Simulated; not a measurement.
Task: Species: No1.5+. Configuration: [Rn] 5f12 7s1 7p1.5 (fractional occupations, a model configuration). Method: scalar-relativistic Kohn-Sham, PBEsol, spin-unpolarised, spherical densities, point nucleus; computed with a radial shooting solver on a logarithmic mesh with Libxc functionals. Some entries of the table are withheld. Estimate them.

orbital,occ.,eigenvalue (Ry),<1/r> (bohr^-1)
1s,2,-11058.37,151.4
2s,2,-2156.107,35.67
2p,6,-1711.014,27.62
3s,2,(1),12.95
3p,6,-442.4202,(2)
3d,10,-355.4791,9.831
4s,2,-153.0137,(3)
4p,6,-113.8956,4.812
4d,10,(4),4.336
4f,14,-47.69510,3.996
5s,2,-37.00963,2.640
5p,6,-24.37677,2.222
5d,10,-12.89243,1.873
6s,2,-6.59861,1.133
6p,6,(5),0.8763
5f,12,-2.40798,1.346
7s,1,-1.31159,0.4311
7p,1.5,-0.79485,0.3214

Result: 
(1) 3s eigenvalue (Ry): -562.9501
(2) 3p <1/r> (bohr^-1): 10.75
(3) 4s <1/r> (bohr^-1): 5.674
(4) 4d eigenvalue (Ry): -80.76891
(5) 6p eigenvalue (Ry): -3.58255

Run time: the run behind this took 0.25 s on one thread (processor not recorded).
